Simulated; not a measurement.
The gradient vanishes at this geometry of H3S (charge -1), reached from a start meant as [SH3]−, here in pieces H2S + H (point group C2v).

```xyz
4

S     -0.2963     0.0000     0.0007
H      2.8217     0.0000    -0.0071
H     -1.2627     0.9510     0.0032
H     -1.2627    -0.9510     0.0032
```
Charge -1, spin multiplicity 1.

Minimum or saddle, according to frozen-core CCSD(T)/def2-TZVPD, restricted as run?

First-order saddle, 315i cm⁻¹. Vibrational wavenumbers (cm⁻¹): 315i, 315, 332, 1198, 2580, 2598. The lowest imaginary mode moves mainly H4, H3, H2. Stepping along it and relaxing lowers the energy by 2.59 eV: it ends as a complex of HS + H2 (closest contact S1···H3 3.0 Å, total charge -1), SMILES [H][H].[SH-], and the point group is then Cs (minimum of the loosely bound pieces). Which piece holds the charge is not read from the run. At the end point: Distances between the pieces and their soft modes are only loosely converged.
